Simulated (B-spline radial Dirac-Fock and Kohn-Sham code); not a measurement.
**Internal conversion coefficients of Ac at 64.1 keV**

Z = 89 (actinium), transition energy 64.1 keV. Level of theory: a Dirac-Hartree-Slater potential of the neutral atom with a Latter tail (no hole, which puts coefficients of high multipoles low close above an edge), finite nucleus with surface currents; a radial B-spline solver. The K shell is not open to conversion at this energy. Subshells that would emit electrons below 1 keV are left out.

Input file task.json (cfg lists n, l and occupation; rrms is the nuclear radius in fm):

```json
{"items": [{
  "Z": 89,
  "q": 0,
  "cfg": [[1, 0, 2], [2, 0, 2], [2, 1, 6], [3, 0, 2], [3, 1, 6], [3, 2, 10], [4, 0, 2], [4, 1, 6], [4, 2, 10], [4, 3, 14], [5, 0, 2], [5, 1, 6], [5, 2, 10], [6, 0, 2], [6, 1, 6], [6, 2, 1], [7, 0, 2]],
  "A": 227,
  "rrms": 5.6697,
  "do": "conversion",
  "gamma": [64.1],
  "edges": {"L1": 19840.0, "L2": 19083.0, "L3": 15871.0, "M1": 5002.0, "M2": 4656.0, "M3": 3909.0, "M4": 3370.0, "M5": 3219.0, "N1": 1269.0, "N2": 1080.0, "N3": 890.0, "N4": 675.0, "N5": 639.0, "N6": 319.0, "N7": 319.0, "O1": 272.0, "O2": 215.0, "O3": 167.0, "O4": 80.0, "O5": 80.0}
}]}
```

Run with: `python xray2_run.py task.json out`

| subshell | electron energy (keV) | E2 | E4 | E5 | M4 | M5 |
| --- | --- | --- | --- | --- | --- | --- |
| L1 | 44.26 | 1.10 | 745 | 9660 | 23100 | 223000 |
| L2 | 45.02 | 34.5 | 26600 | 388000 | 2860 | 32500 |
| L3 | 48.23 | 28.5 | 19400 | 283000 | 197000 | 3.90e+06 |
| M1 | 59.10 | 0.346 | 315 | 5060 | 10800 | 144000 |
| M2 | 59.44 | 9.11 | 10000 | 185000 | 1350 | 19500 |
| M3 | 60.19 | 7.91 | 6600 | 110000 | 76400 | 1.90e+06 |
| M4 | 60.73 | 0.119 | 3290 | 189000 | 1450 | 45400 |
| M5 | 60.88 | 0.0776 | 3400 | 166000 | 8700 | 546000 |
| N1 | 62.83 | 0.0998 | 98.8 | 1690 | 3400 | 48400 |
| N2 | 63.02 | 2.45 | 2930 | 57000 | 414 | 6330 |
| N3 | 63.21 | 2.12 | 1860 | 31900 | 22100 | 579000 |
| N4 | 63.42 | 0.0344 | 1020 | 60300 | 462 | 15000 |
| N5 | 63.46 | 0.0217 | 1040 | 52400 | 2700 | 176000 |
| N6 | 63.78 | 0.000284 | 1.69 | 657 | 6.30 | 516 |
| N7 | 63.78 | 0.000312 | 3.68 | 844 | 3.21 | 1370 |
| total |  | 87.7 | 79000 | 1.59e+06 | 359000 | 7.85e+06 |

Question: For a pure E5 transition, what fraction of decays emits a photon?

Answer: 1/(1 + α) = 6.30e-07 with the total α = 1.59e+06; the total includes the outer subshells that are not listed.

Values without a named source are computed, but for edge energies of neutral atoms, which are taken from tables.
